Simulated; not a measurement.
The numbers below are computed, except where a source is named.
The thorium ion Th64+, configuration [Ar] 3d8. Code: a radial shooting solver on a logarithmic mesh with Libxc functionals. Model: Dirac Kohn-Sham, LB94 model potential, spin-unpolarised, spherical densities, finite nucleus; open shells fill j = l - 1/2 first; Fermi nuclear charge, rms radius 5.7848 fm.

Spin-orbit splittings of the eigenvalues, e(l+1/2) - e(l-1/2), with zeta = 2 splitting/(2l+1) and mean radii in bohr:

| shell | occ. | splitting (eV) | zeta (eV) | <r> j=l-1/2 | <r> j=l+1/2 |
|---|---|---|---|---|---|
| 2p | 6 | 3484 | 2323 | 0.04717 | 0.05703 |
| 3p | 6 | 849.4 | 566.2 | 0.1386 | 0.1549 |
| 3d | 8 | 180.1 | 72.05 | 0.1328 | 0.1377 |
| 4p | 0 | 314.7 | 209.8 | 0.2803 | 0.3023 |

Cost: the calculation behind this took 0.08 s on one thread (processor not recorded).
